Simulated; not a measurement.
Consider the ligand exchange at a Ge–C bond: `N[CH]([SiH3])[GeH3]` + H₂Te → `[GeH3][TeH]` + `NC[SiH3]`.

Isolated molecules relaxed with PBE0-D4/def2-TZVP; ΔE leaves out vibrations. CBS: MP2 limit from def2 TZ/QZ plus the TZ coupled-cluster correction, frozen cores. Functionals use def2-TZVPP. def2 core potentials past Kr. For Ge, Te outer-core shells are correlated without core-valence functions, which leaves a few kJ/mol of doubt a bond. Scalar relativity is left out up to krypton. Each species was taken in one conformer, which may not be the lowest.

Problem. Is it downhill or uphill in electronic energy at CCSD(T)/CBS, and by how much? (Estimate.)

Solution. The calculation gave: Downhill: ΔE = -76.4 kJ/mol.

Problem. What do these levels give: r2SCAN, PBE0, HF/def2-TZVPP, CCSD(T)/def2-TZVPP, MP2/def2-QZVPP, CCSD/CBS(def2)? (Estimate.)

Solution. Computed: r2SCAN -83.0, PBE0 -87.2, HF/def2-TZVPP -94.9, CCSD(T)/def2-TZVPP -72.1, MP2/def2-QZVPP -78.9, CCSD/CBS(def2) -78.7 kJ/mol.

Largest T1 diagnostic among the species: 0.011.

In def2-TZVPP, CCSD(T) changes the Hartree–Fock value by +22.8 kJ/mol (the triples alone add +2.3 kJ/mol) and MP2 changes it by +18.9 kJ/mol. The D4 term adds +7.0 kJ/mol with B3LYP and +3.9 kJ/mol with PBE0; it sums over pairs of atoms, weighted by their polarisabilities, and B3LYP, whose exchange is more repulsive, gets the larger term.

B3LYP here is the variant with VWN-RPA as its local correlation; programs differ in this.

Wall-clock times of runs on species here (3 to 13 atoms): PBE0-D4/def2-TZVPP single point (4 runs), 0.25 to 3.9 s each on 2 to 4 threads; PBE0-D4/def2-TZVP vibrational analysis (3 runs), 1.5 to 81 s each on 2 threads. They ran on Arm Neoverse V2 or Intel Xeon Platinum 8259CL (where recorded). Some hosts were shared, so the times are rough. The program was a development build.
